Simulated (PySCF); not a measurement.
Can point charges reproduce the dipole moment of `C#CC[P@@](C)(=O)C(C)C`?

Coordinates (GFN2-xTB, Å) and charges (e) from the PBE0/pcSseg-1 density (PySCF):

| atom | x | y | z | Mulliken | IAO | Hirshfeld | ESP-fitted |
| --- | --- | --- | --- | --- | --- | --- | --- |
| C1 | 2.702 | -1.663 | 0.585 | -0.3730 | -0.2569 | -0.1166 | -0.5681 |
| C2 | 2.123 | -1.119 | -0.310 | +0.1592 | -0.0324 | -0.0372 | +0.2137 |
| C3 | 1.409 | -0.443 | -1.359 | -0.3462 | -0.5279 | -0.0974 | -0.6066 |
| P4 | 0.108 | 0.709 | -0.721 | +0.8222 | +1.5216 | +0.4452 | +0.9571 |
| C5 | 1.052 | 1.908 | 0.296 | -0.4736 | -0.6886 | -0.1626 | -0.6963 |
| O6 | -0.657 | 1.330 | -1.810 | -0.6029 | -0.9294 | -0.4019 | -0.6769 |
| C7 | -0.924 | -0.279 | 0.462 | -0.5406 | -0.3361 | -0.0627 | +0.2773 |
| C8 | -1.589 | -1.402 | -0.322 | -0.2308 | -0.4215 | -0.1181 | -0.5428 |
| C9 | -1.956 | 0.664 | 1.064 | -0.2267 | -0.4205 | -0.1173 | -0.5291 |
| H10 | 3.219 | -2.150 | 1.358 | +0.0428 | +0.2024 | +0.0921 | +0.3399 |
| H11 | 2.087 | 0.172 | -1.960 | +0.1904 | +0.1860 | +0.0673 | +0.2285 |
| H12 | 0.915 | -1.155 | -2.027 | +0.1912 | +0.1863 | +0.0666 | +0.2114 |
| H13 | 1.790 | 2.380 | -0.351 | +0.1559 | +0.1667 | +0.0547 | +0.2048 |
| H14 | 1.550 | 1.422 | 1.130 | +0.1531 | +0.1654 | +0.0456 | +0.1674 |
| H15 | 0.370 | 2.676 | 0.654 | +0.1621 | +0.1689 | +0.0556 | +0.1927 |
| H16 | -0.281 | -0.693 | 1.244 | +0.1544 | +0.1464 | +0.0345 | +0.0035 |
| H17 | -0.860 | -2.148 | -0.632 | +0.1252 | +0.1388 | +0.0381 | +0.1220 |
| H18 | -2.071 | -0.991 | -1.209 | +0.1357 | +0.1523 | +0.0418 | +0.1443 |
| H19 | -2.347 | -1.897 | 0.284 | +0.1230 | +0.1438 | +0.0449 | +0.1499 |
| H20 | -2.681 | 0.112 | 1.660 | +0.1242 | +0.1437 | +0.0448 | +0.1441 |
| H21 | -1.484 | 1.408 | 1.701 | +0.1181 | +0.1369 | +0.0399 | +0.1135 |
| H22 | -2.485 | 1.178 | 0.262 | +0.1363 | +0.1542 | +0.0425 | +0.1496 |

Task: Form Σ q r in debye for every column and set it beside the full dipole.

Result: The full density gives (1.44, -1.33, 2.83) D, 3.44 D in size; dipole vectors point from the negative to the positive end.

| scheme | μx | μy | μz | size (D) | share of the full size (%) | angle to the full dipole (°) |
| --- | --- | --- | --- | --- | --- | --- |
| Mulliken | -0.69 | 0.66 | 0.44 | 1.05 | 30 | 100 |
| IAO | 1.87 | -1.61 | 3.49 | 4.27 | 124 | 1 |
| Hirshfeld | 1.21 | -0.89 | 1.82 | 2.36 | 69 | 6 |
| ESP-fitted | 1.44 | -1.33 | 2.83 | 3.45 | 100 | 0 |

Task: Which set comes closest?

Result: Length of the difference vector: ESP-fitted 0.01 D, IAO 0.84 D, Hirshfeld 1.12 D, Mulliken 3.76 D. Closest: ESP-fitted. The schemes that divide the density aren't constrained to reproduce the dipole.

Task: What is left for the Hirshfeld atoms' own dipoles?

Result: The shares of the density sum to the whole, so what Σ q r misses lies in dipoles about the nuclei. The atomic dipoles sum to (1.44, -1.33, 2.83) − (1.21, -0.89, 1.82) = (0.23, -0.44, 1.01) D, 1.12 D in size.

Task: With the origin at the mean of the coordinates, (0.000, 0.001, 0.000) Å, which are the largest single terms, by size, of the Hirshfeld dipole along the direction of the full one?

Result: O6 +4.40, P4 -1.76, H10 +1.46, C1 -1.26, H18 -0.30 D; all 22 atoms together +2.35 D. The single terms depend on the origin, their sum doesn't.

Task: Give the size of the full dipole in other units.

Result: 3.44 D = 1.353 au = 0.716 e·Å = 11.47 × 10⁻³⁰ C·m.

The structure is a single GFN2-xTB conformer in the gas phase; no vibrational or solvent corrections.

The run behind these numbers computed NMR shieldings as well. On one thread, x86-64 server (shared host), this took 41 s of wall time.

The values belong to the conformer `[CH:1]#[C:2][CH2:3][P@@:4]([CH3:5])(=[O:6])[CH:7]([CH3:8])[CH3:9]`: C2–C3–P4–C5 60°, C3–P4–C7–C8 -63°.
